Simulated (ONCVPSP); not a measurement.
**How hard is this radium ONCV potential?**

* Element: radium (Ra)
* Generator: ONCVPSP 4.0.1
* Type: optimised norm-conserving Vanderbilt (ONCV)
* Functional: PBE
* Relativity: scalar-relativistic
* Frozen core: [Xe] 4f14 5d10
* Valence charge: 10
* Reference configuration: 6s2 6p6 7s2
* Partial waves: 6s+7s: rc 2.65 bohr, ncon 4, nbas 7, qcut 4.9 1/bohr, 2 projectors; 6p: rc 2.55 bohr, ncon 4, nbas 8, qcut 4.3 1/bohr, 1 projector; d scattering state at 0.05 Ha: rc 2.50 bohr, ncon 4, nbas 7, qcut 4.2 1/bohr, local
* Local potential: the d channel
* Core correction: none

Task: For each optimised wave give the share of its norm inside rc, the residual kinetic energy above qcut (Ha) and the cutoffs (Ha) for errors of 10, 1, 0.1 and 0.01 mHa per electron.

Result:

```
         wave  norm inside rc  residual KE  10 mHa  1 mHa  0.1 mHa  0.01 mHa
           6s           0.949      7.2e-07     5.8    7.9      9.4      10.8
           7s           0.066      1.3e-06     4.4    7.2      9.2      10.8
           6p           0.770      7.1e-05     2.9    6.8      9.3      28.3
d projector 1           0.368      1.8e-05     2.5    3.7      7.1       9.9
```

The occupied waves need 7.9 Ha and 9.4 Ha for 1 and 0.1 mHa.

Cost: the ONCVPSP run behind this took 3.1 s of wall time on one thread (processor not recorded).
